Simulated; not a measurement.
Species: Cf III. Configuration: [Rn] 5f9 6f1 (not the ground configuration).

Calculated with a radial shooting solver on a logarithmic mesh with Libxc functionals: scalar-relativistic Kohn-Sham, r2SCAN, spin-polarised, spherical densities, finite nucleus; open shells are filled with parallel spins first (spin-orbit coupling, left out, can overturn this in heavy ions); meta-GGA in the generalised Kohn-Sham scheme; Fermi nuclear charge, rms radius 5.84 fm (estimated from 0.836 A^(1/3) + 0.57 fm).

Energy parts (hartree):
total: -32915.7037
kinetic: 39792.0343
electron-nucleus: -84236.9640
Hartree: 12058.6600
exchange-correlation: -529.4339

Orbitals (lengths in bohr, moments of r in powers of bohr; <r^-3> diverges for s and p1/2; r(90%) holds 90 % of the orbital's charge):
| orbital | occ. | eigenvalue (hartree) | r(90%) | <r^-3> | <1/r> |
|---|---|---|---|---|---|
| 1s up | 1 | -4985.293 | 0.0231 | - | 138.0 |
| 1s down | 1 | -4985.293 | 0.0231 | - | 138.0 |
| 2s up | 1 | -957.6059 | 0.0815 | - | 32.60 |
| 2s down | 1 | -957.6060 | 0.0815 | - | 32.60 |
| 2p up | 3 | -776.8996 | 0.0809 | 62490 | 26.21 |
| 2p down | 3 | -776.8994 | 0.0809 | 62490 | 26.21 |
| 3s up | 1 | -247.8833 | 0.197 | - | 11.95 |
| 3s down | 1 | -247.8474 | 0.197 | - | 11.95 |
| 3p up | 3 | -198.3040 | 0.210 | 15570 | 10.17 |
| 3p down | 3 | -198.2659 | 0.210 | 15570 | 10.17 |
| 3d up | 5 | -159.2527 | 0.198 | 1621 | 9.352 |
| 3d down | 5 | -159.2236 | 0.198 | 1622 | 9.353 |
| 4s up | 1 | -66.41076 | 0.412 | - | 5.230 |
| 4s down | 1 | -66.39457 | 0.413 | - | 5.227 |
| 4p up | 3 | -50.20667 | 0.452 | 4238 | 4.528 |
| 4p down | 3 | -50.19699 | 0.452 | 4235 | 4.526 |
| 4d up | 5 | -35.26086 | 0.479 | 407.9 | 4.083 |
| 4d down | 5 | -35.24825 | 0.479 | 407.5 | 4.082 |
| 4f up | 7 | -19.98574 | 0.485 | 93.28 | 3.740 |
| 4f down | 7 | -19.95680 | 0.485 | 93.23 | 3.740 |
| 5s up | 1 | -15.89224 | 0.834 | - | 2.389 |
| 5s down | 1 | -15.79464 | 0.831 | - | 2.400 |
| 5p up | 3 | -10.77743 | 0.949 | 1054 | 2.044 |
| 5p down | 3 | -10.64205 | 0.946 | 1067 | 2.054 |
| 5d up | 5 | -5.71257 | 1.12 | 85.49 | 1.719 |
| 5d down | 5 | -5.55126 | 1.12 | 86.48 | 1.726 |
| 5f up | 7 | -1.07857 | 1.76 | 10.49 | 1.189 |
| 5f down | 2 | -0.92754 | 1.83 | 10.19 | 1.169 |
| 6s up | 1 | -3.01673 | 1.83 | - | 1.033 |
| 6s down | 1 | -2.89563 | 1.85 | - | 1.016 |
| 6p up | 3 | -1.76317 | 2.27 | 175.6 | 0.8160 |
| 6p down | 3 | -1.68560 | 2.31 | 165.4 | 0.7988 |
| 6f up | 1 | -0.22548 | 8.56 | 0.1592 | 0.1992 |

The highest occupied level is 6f up at -6.136 eV. The density falls to 0.001 e/bohr^3 at r = 3.85 bohr. Summed over all electrons, <r^2> = 88.09 bohr^2, which gives a Langevin (diamagnetic) susceptibility term of -69.8 x 10^-6 cm^3/mol. Spin moment in Bohr magnetons: 6. The spin density at the nucleus is -8.5 e/bohr^3 (1s 0.1, 2s -1.9, 3s -35.2, 4s 45.4, 5s -133.1, 6s 116.2).

Time and hardware: the calculation behind this took 0.45 s of wall time on one thread (processor not recorded).
